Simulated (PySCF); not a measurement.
# PBE beside CCSD(T) along the sixth-period p block: bonds to At

PBE and CCSD(T) in PySCF with def2-SVP on every atom (core potentials on Tl, Pb, Bi, At), for the lowest determinant that a PBE0 search found; no spin–orbit coupling.

```tsv
molecule	state (unpaired electrons)	PBE Re (Å)	PBE ωe (cm⁻¹)	PBE De (eV)	CCSD(T) Re (Å)	CCSD(T) ωe (cm⁻¹)	CCSD(T) De (eV)
TlAt	singlet (closed shell)	2.964	123	3.47	2.967	126	3.07
AtPb	doublet (π ↑)	2.925	136	2.94	2.940	137	2.36
BiAt	triplet (π ↑↑)	2.902	144	2.31	2.937	140	1.57
At2	singlet (closed shell)	2.905	149	1.92	?	?	?
```

(1) Estimate the CCSD(T) values of At2 by adding the mean shift from PBE to CCSD(T) of the other rows, and compare with the calculation.

(2) What are the mean differences of PBE from CCSD(T) over the whole series?

In a basis of this size CCSD(T) is itself not converged; it tends to give bonds that are too long and too weak.

Correlated steps freeze 8 core orbitals. Correlated levels converge slowly with the basis: in double zeta they bind strong bonds too weakly, by up to about 1 eV, and carry superposition errors of some tenths. Spin–orbit coupling is left out, which matters for elements this heavy, above all for dissociation energies. Where the molecule has an RHF reference, its open-shell atoms are computed with UHF. States were picked by a PBE0 search and need not be the measured ground states.

Results:

(1) The mean shifts are +1.8 pm, +0 cm⁻¹ and -0.57 eV, which give 2.923 Å, 149 cm⁻¹ and 1.35 eV. CCSD(T)/def2-SVP gives Re = 2.934 Å, ωe = 145 cm⁻¹, De = 1.36 eV.

(2) Re -2.1 pm, ωe +1 cm⁻¹, De +0.57 eV.
